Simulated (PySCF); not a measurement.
# Correlation energy of At⁺ (astatine, charge +1)

[Xe] 4f14 5d10 6s2 6p3 6d1, high-spin 5D determinant (an excited configuration). All numbers are calculated (PySCF 2.14, the spin-free X2C one-electron Hamiltonian (Gaussian nucleus), in aug-cc-pwCVTZ-DK3 (11s10p8d5f1g, 125 functions)). Frozen: [Xe] 4f14 5d10; 6 electrons correlated.

| level | correlation energy (mhartree) |
| --- | --- |
| CCSD | -75.99 |
| (T) | -1.90 |
| CCSD(T) | -77.89 |

Diagnostics: T1 = 0.0050, D1 = 0.0088, largest double amplitude 0.033.

Spin-orbit coupling is strong in this species (close to jj coupling), so the high-spin LS determinant is a model state, not a physical level. The outer electron is Rydberg-like, and this basis confines it to a smaller radius and binds it less than a complete one would.

Cost of the coupled-cluster step: of the order of 24 core-seconds, for 6 correlated electrons.

Iterations:

```
CC2 = 0
CCSD nocc = (np.int64(5), np.int64(1)), nmo = (86, 86)
frozen orbitals [[0, 1, 2, 3, 4, 5, 6, 7, 8, 9, 10, 11, 12, 13, 14, 15, 16, 17, 18, 19, 20, 21, 22, 23, 24, 25, 26, 27, 28, 29, 30, 31, 32, 33, 34, 35, 36, 37, 38], [0, 1, 2, 3, 4, 5, 6, 7, 8, 9, 10, 11, 12, 13, 14, 15, 16, 17, 18, 19, 20, 21, 22, 23, 24, 25, 26, 27, 28, 29, 30, 31, 32, 33, 34, 35, 36, 37, 38]]
max_cycle = 100
direct = 0
conv_tol = 1e-08
conv_tol_normt = 1e-06
diis_space = 8
diis_start_cycle = 0
Init t2, MP2 energy = -0.0649898584614843
Init E_corr(UCCSD) = -0.0649898584624381
cycle = 1  E_corr(UCCSD) = -0.0736973944162726  dE = -0.00870753595  norm(t1,t2) = 0.0314571
cycle = 2  E_corr(UCCSD) = -0.0753881097413697  dE = -0.00169071533  norm(t1,t2) = 0.00888822
cycle = 3  E_corr(UCCSD) = -0.0760084097882416  dE = -0.000620300047  norm(t1,t2) = 0.00312152
cycle = 4  E_corr(UCCSD) = -0.0759862471867263  dE = 2.21626015e-05  norm(t1,t2) = 0.000437419
cycle = 5  E_corr(UCCSD) = -0.075986736627084  dE = -4.89440358e-07  norm(t1,t2) = 6.83675e-05
cycle = 6  E_corr(UCCSD) = -0.0759866809692301  dE = 5.56578539e-08  norm(t1,t2) = 1.01383e-05
cycle = 7  E_corr(UCCSD) = -0.0759867313040898  dE = -5.03348597e-08  norm(t1,t2) = 1.70351e-06
cycle = 8  E_corr(UCCSD) = -0.0759867246022487  dE = 6.70184111e-09  norm(t1,t2) = 3.21345e-07
UCCSD converged
E(UCCSD) = -22864.06754508145  E_corr = -0.0759867246022487
UCCSD(T) correction = -0.00189698938026928
```

Spin-orbit coupling is strong in this species, so the high-spin LS determinant is a model state.
